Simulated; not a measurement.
Harmonic frequencies (cm⁻¹) at PBE0-D4/def2-TZVP from the program: 141, 346, 371, 417, 466, 537, 566, 635, 711, 784, 834, 934, 1005, 1211, 1254, 1470, 1936, 2196, 2207, 3034, 3082.

Q: Which molecule is it?
A. `S[SiH2]CCl`
B. `C1[O][AlH][SiH2]1`
C. `O[SiH]1[CH2][AlH]1`
D. `S[SiH]1[NH][GeH2]1`

A: B.

Wall times of runs on species here: PBE0-D4/def2-TZVP vibrational analysis (4 runs), 83 s to 2.1 min each. They ran on 2 to 4 threads of various AMD EPYC and Intel Xeon processors. Shared hosts; development build.
